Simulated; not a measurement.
**Ligand exchange: C2H7BrSi + CHBrClF → C2H8Si + CBr2ClF**

Gas-phase species: C2H7BrSi `CC[SiH2]Br`, singlet; CHBrClF (bromochlorofluoromethane) `FC(Cl)Br`, singlet; C2H8Si `CC[SiH3]`, singlet; CBr2ClF (dibromochlorofluoromethane) `FC(Cl)(Br)Br`, singlet. The partners trade Br for H: Si–Br and C–H bonds give way to Si–H and C–Br.

Shapes, held fixed at every level: PBE0-D4/def2-TZVP. Flexible molecules stand in one conformer, not always the lowest. Programs: an electronic-structure code. The zero-point and thermal change to 298 K, harmonic and unscaled (PBE0-D4/def2-TZVP), is -11.8 kJ/mol.

Question: Estimate ΔH(298 K) of this reaction.

Answer: The highest level, CCSD(T)/def2-TZVPP, gives ΔH(298 K) = +171.1 kJ/mol; the levels span +156.7 to +180.4. The column of differences is taken from that level and isn't an error. No measured value is set beside it here. Relativity is left out for Br. Outer-core shells of Br are correlated, in sets that cover them unevenly. Core time is wall time times threads, on shared x86 and Arm servers, and rough.

```csv
level,kind,ΔH(298 K) (kJ/mol),less CCSD(T)/def2-TZVPP,core time (sum over the molecules)
SPW92/def2-TZVPP,LDA,+156.7,-14.4,13 s
B3LYP-D4/def2-TZVPP,global hybrid,+168.6,-2.5,47 s
r2SCAN0-D4/def2-TZVPP,global hybrid,+180.4,+9.3,48 s
wB97M-V/def2-TZVPP,range-separated hybrid,+172.6,+1.5,1.8 min
wB97X-V/def2-TZVPP,range-separated hybrid,+172.1,+1.0,73 s
B2PLYP/def2-TZVPP,double hybrid,+173.2,+2.1,52 s
MP2/def2-TZVPP,perturbation theory,+171.0,-0.1,–
CCSD(T)/def2-TZVPP,coupled cluster or CI,+171.1,0.0,–
```

Timing: 32 timed runs behind this (inputs of 5 to 11 atoms) needed 0.85 s to 1.9 min of wall time each (median 5.2 s), on 2 to 4 threads of Intel Xeon Platinum 8581C (where recorded). Among them: B3LYP-D4/def2-TZVPP single point (4 runs), 3.4 to 4.9 s each; PBE0-D4/def2-TZVP vibrational analysis (4 runs), 66 s to 1.9 min each. The times give a sense of scale, and aren't a controlled comparison. Some hosts were shared, so the times are rough. The program was a development build.
